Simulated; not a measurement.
Ionisation ladder of scandium, from Sc III to Sc IX. Each ion is in the ground configuration listed by NIST, and IE = E(next ion) - E(this ion). Method: Dirac Kohn-Sham, LDA (Slater exchange, Perdew-Wang correlation), spin-unpolarised, spherical densities, finite nucleus; open shells fill j = l - 1/2 first; Fermi nuclear charge, rms radius 3.5459 fm; computed with a radial shooting solver on a logarithmic mesh with Libxc functionals.

\begin{tabular}{lrrrrrrrrr}
species & configuration & E (hartree) & IE, Delta-SCF (eV) & -e(HOMO) (eV) & HOMO & <r> HOMO (bohr) & IE, NIST (eV) & kind & error (eV) \\ \hline
Sc III & [Ar] 3d1 & -761.58992 & 25.115 & 18.145 & 3d3/2 & 1.56 & 24.757 & exp. & +0.358 \\
Sc IV & [Ar] & -760.66696 & 73.724 & 64.447 & 3p3/2 & 1.13 & 73.489 & exp. & +0.235 \\
Sc V & [Ne] 3s2 3p5 & -757.95764 & 93.004 & 83.187 & 3p3/2 & 1.09 & 91.95 & semi-emp. & +1.054 \\
Sc VI & [Ne] 3s2 3p4 & -754.53981 & 113.31 & 102.99 & 3p3/2 & 1.06 & 110.68 & semi-emp. & +2.6 \\
Sc VII & [Ne] 3s2 3p3 & -750.37589 & 134.55 & 123.78 & 3p3/2 & 1.02 & 138.0 & semi-emp. & -3.4 \\
Sc VIII & [Ne] 3s2 3p2 & -745.43141 & 157.43 & 146.20 & 3p1/2 & 0.987 & 158.1 & semi-emp. & -0.7 \\
Sc IX & [Ne] 3s2 3p1 & -739.64602 & 180.36 & 168.78 & 3p1/2 & 0.960 & 180.0 & exp. & +0.3 \\
\end{tabular}

Reference values: NIST Atomic Spectra Database (exp. = measured, semi-emp. = semi-empirical, theory = theoretical value adopted there). The ionisation energy per charge of the ion left behind rises most, in proportion, at Sc IV ([Ar]), from 8.372 to 18.431 eV. Against the entries that are not theoretical the mean signed error is +0.4 % and the largest -2.5 %. Spin polarisation and multiplet splitting are left out, so open shells lie too high by an amount that depends on their filling.

Beside tabulated values, note that spin-unpolarised runs miss the spin-polarisation part of the exchange energy of open shells.

Cost: 8 timed runs behind this took 0.08 to 5.6 s of wall time each (median 0.08 s), on one thread (processor not recorded).
